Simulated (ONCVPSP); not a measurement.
Building the ONCV potential for curium (Cm) (Wu-Cohen, scalar-relativistic).

Input for ONCVPSP 4.0.1:

```
# ATOM AND REFERENCE CONFIGURATION
# atsym  z   nc   nv     iexc    psfile
  Cm 96.00   14    4  -118130      upf
#
#   n    l    f
    1    0    2.00
    2    0    2.00
    2    1    6.00
    3    0    2.00
    3    1    6.00
    3    2   10.00
    4    0    2.00
    4    1    6.00
    4    2   10.00
    4    3   14.00
    5    0    2.00
    5    1    6.00
    5    2   10.00
    6    0    2.00
    5    3    7.00
    6    1    6.00
    6    2    1.00
    7    0    2.00
#
# PSEUDOPOTENTIAL AND OPTIMIZATION
# lmax
    3
#
#   l,   rc,      ep,       ncon, nbas, qcut
    0    3.30    0.00    3    6    2.20
    1    2.50    0.00    4    7    6.70
    2    3.80    0.00    4    8    3.60
    3    0.40    0.00    3    6   24.30
#
# LOCAL POTENTIAL
# lloc, lpopt,  rc(5),   dvloc0
    4    4    0.35    4.00
#
# VANDERBILT-KLEINMAN-BYLANDER PROJECTORs
# l, nproj, debl
    0    2    2.60
    1    1    1.40
    2    2    1.00
    3    1    1.80
#
# MODEL CORE CHARGE
# icmod, fcfact, rcfact
    0    0.00    0.00
#
# LOG DERIVATIVE ANALYSIS
# epsh1, epsh2, depsh
   -2.00    5.00    0.02
#
# OUTPUT GRID
# rlmax, drl
    6.00    0.01
#
# TEST CONFIGURATIONS
# ncnf
    4
# nvcnf
#   n    l    f
    4
    5    3    7.00
    6    1    6.00
    6    2    1.00
    7    0    1.00
#
    4
    5    3    7.00
    6    1    6.00
    6    2    1.00
    7    0    0.00
#
    4
    5    3    7.00
    6    1    6.00
    6    2    0.00
    7    0    0.00
#
    4
    5    3    6.00
    6    1    6.00
    6    2    1.00
    7    0    2.00
#
```

Command:

```bash
oncvpsp.x < Cm.dat > Cm.out
```

Output (shortened: citation, most of the input echo, consistency checks and plot data are left out):

```
ONCVPSP  (Optimized Norm-Conservinng Vanderbilt PSeudopotential)
scalar-relativistic version 4.0.1

#   n    l    f        energy (Ha)
    1    0    2.00    -4.7397821E+03
    2    0    2.00    -9.0101574E+02
    2    1    6.00    -7.3591633E+02
    3    0    2.00    -2.3069298E+02
    3    1    6.00    -1.8537230E+02
    3    2   10.00    -1.4883812E+02
    4    0    2.00    -6.0340338E+01
    4    1    6.00    -4.5576670E+01
    4    2   10.00    -3.1685144E+01
    4    3   14.00    -1.7285168E+01
    5    0    2.00    -1.3757143E+01
    5    1    6.00    -9.0937808E+00
    5    2   10.00    -4.4461735E+00
    6    0    2.00    -2.0602665E+00
    5    3    7.00    -2.4884415E-01
    6    1    6.00    -9.5346817E-01
    6    2    1.00    -7.4615438E-02
    7    0    2.00    -1.6767338E-01

Reference configufation results
  iterations    36
  all-electron total energy (Ha)   -3.12238292D+04

Begin loop to  construct optimized pseudo wave functions
and semi-local pseudopoentials for all angular momenta

   Wellstate for l =  0  n = 10
     eigenvalue =   2.4323
     asymptotic potential =   2.9323
     half-point radius =  5.6702

Calculating optimized projector #   1

 for l=   0

    Fraction of norm inside rc  0.394271
    Optimizing pswf for qcut=   2.20 a_B^-1,  ecut=   2.42 Ha
    Residual kinetic energy error=  2.58D-04 Ha
 ERROR pspot:  first pseudo wave function has node,          program will stop
 ERROR pspot: try changing psp parameters for this l
```

The run stopped because the optimised pseudo-wave of the first projector has a node, so the radial equation cannot be inverted for a potential.

The run took about 0.77 s on one core of a shared server CPU.
